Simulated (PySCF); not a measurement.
A run with a changed setting

The sound run of [Gd(C4H4)2]− (singlet in the valence; each metal's 4f electrons, 7 of them, lie in its core potential, out of spins and levels) uses PySCF 2.14.0, RKS PBE0, Gd lcecp-1-SVP with ECP53, C def2-SVP, H def2-SVP; non-relativistic Hamiltonian with scalar-relativistic core potentials where named; density fitting; no spin-orbit coupling, grid (50, 194), threshold 1e-8 and 55 cycles at the relaxed geometry. This run, with dm0 from free metal ions and neutral atoms, differs:

```python
mol = gto.M(atom='''
Gd     0.27214    -0.67307    -0.00310
C      0.94053     0.26960     2.32644
C     -0.24509     0.98173     1.93854
C     -1.04548    -0.21530     2.10844
C      0.16644    -0.96119     2.51052
H      1.98979     0.54513     2.47408
H     -0.44874     1.99133     1.57080
H     -2.11350    -0.38514     2.26301
H      0.29679    -1.79824     3.20301
C      1.01215    -0.13238    -2.40433
C     -0.21956    -0.92338    -2.49332
C     -0.97929     0.23900    -2.04026
C      0.24169     1.01173    -1.95629
H      2.02342    -0.26314    -2.79857
H     -0.48961    -1.81510    -3.06576
H     -2.04157     0.47225    -1.94267
H      0.48025     2.04449    -1.69054''',
    basis={'Gd': 'lcecp-1-SVP', 'C': 'def2-SVP', 'H': 'def2-SVP'},
    ecp={'Gd': 'lcecp-1-SVP'},
    charge=-1, spin=1)
mf = dft.UKS(mol, xc='PBE0')
mf.grids.atom_grid = (50, 194)  # f atoms: unpruned, at least (60, 302)
mf = mf.density_fit()  # fitting sets: Gd AutoAux, C def2-universal-JKFIT, H def2-universal-JKFIT
mf.conv_tol = 1e-08; mf.max_cycle = 78
mf.kernel(dm0)
```

Question: What was changed, and how did it end?

Answer: The spin was changed. The program refused it. The cycle limit differs too. These settings are unsound on purpose: the numbers aren't the compound's.
```
RuntimeError: Electron number 68 and spin 1 are not consistent
Note mol.spin = 2S = Nalpha - Nbeta, not 2S+1
```

Run from Python with OMP_NUM_THREADS=4; the lines above give its settings.

No frequency check is given that shows the relaxed geometry to be a minimum, and it was reached by following one of several unstable modes of a saddle point. An lcecp potential fixes the number of 4f electrons, so in runs with it no electron can move into or out of that shell.

Timing: one of the runs behind this, made with PySCF (17 atoms in its input), needed 6.5 min of wall time on 4 threads of Arm Neoverse V1. The host was shared with other jobs.
